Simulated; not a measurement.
Reactions of CH₄BNO₂ (`NB1OCO1`).

Isolated molecules relaxed with PBE0-D4/def2-TZVP; ΔE leaves out vibrations. CCSD(T)/CBS is the MP2 limit (def2-TZVPP, def2-QZVPP) plus CCSD(T) − MP2 in def2-TZVPP, frozen cores. This one scheme is used for every species, atoms too. Functionals use def2-TZVPP. Open shells (•) are unrestricted, without spin–orbit coupling. Spin–orbit coupling would lower the free atoms: a little for B, C, O. Bonds to Ge are less sure, by a few kJ/mol each and by 10 to 20 or more in all where they break to atoms, as the def2 sets lack core-valence functions. Scalar relativity is left out up to krypton. Each species was taken in one conformer, which may not be the lowest.

```json
{"reaction": "`NB1OCO1` → B• + C• + 4 H• + N• + 2 O•", "PBE0-D4 (eV)": "40.11", "PBE-D4 (eV)": "41.25", "HF/CBS(def2) (eV)": "27.94", "CCSD(T)/CBS(def2) (eV)": "39.81"}
{"reaction": "`NB1OCO1` → `NB(O)C=O`", "PBE0-D4 (eV)": "0.64", "PBE-D4 (eV)": "0.51", "HF/CBS(def2) (eV)": "0.54", "CCSD(T)/CBS(def2) (eV)": "0.52"}
{"reaction": "`NB1OCO1` + SiH₄ → `[SiH3]B1OCO1` + NH₃", "PBE0-D4 (eV)": "1.15", "PBE-D4 (eV)": "1.06", "HF/CBS(def2) (eV)": "1.41", "CCSD(T)/CBS(def2) (eV)": "1.14"}
{"reaction": "`NB1OCO1` + `C[S][GeH]` → `B1OCO1` + `C[S][Ge][NH2]`", "PBE0-D4 (eV)": "0.44", "PBE-D4 (eV)": "0.39", "HF/CBS(def2) (eV)": "0.49", "CCSD(T)/CBS(def2) (eV)": "0.33"}
{"reaction": "`NB1OCO1` + H–F → `FB1OCO1` + NH₃", "PBE0-D4 (eV)": "-0.36", "PBE-D4 (eV)": "-0.38", "HF/CBS(def2) (eV)": "-0.50", "CCSD(T)/CBS(def2) (eV)": "-0.38"}
{"reaction": "`NB1OCO1` + H₂ → `B1OCO1` + NH₃", "PBE0-D4 (eV)": "0.80", "PBE-D4 (eV)": "0.79", "HF/CBS(def2) (eV)": "0.72", "CCSD(T)/CBS(def2) (eV)": "0.75"}
```

Largest T1 diagnostic: 0.015, for `[SiH3]B1OCO1`.

Wall times of runs on species here (2 to 10 atoms): PBE-D4/def2-TZVPP single point (11 runs), 0.1 to 2.9 s each; PBE0-D4/def2-TZVP vibrational analysis (9 runs), 0.15 s to 2.1 min each. They ran on 2 to 4 threads of various AMD EPYC and Arm Neoverse processors (where recorded). Some hosts were shared with other jobs. The program was a development build.
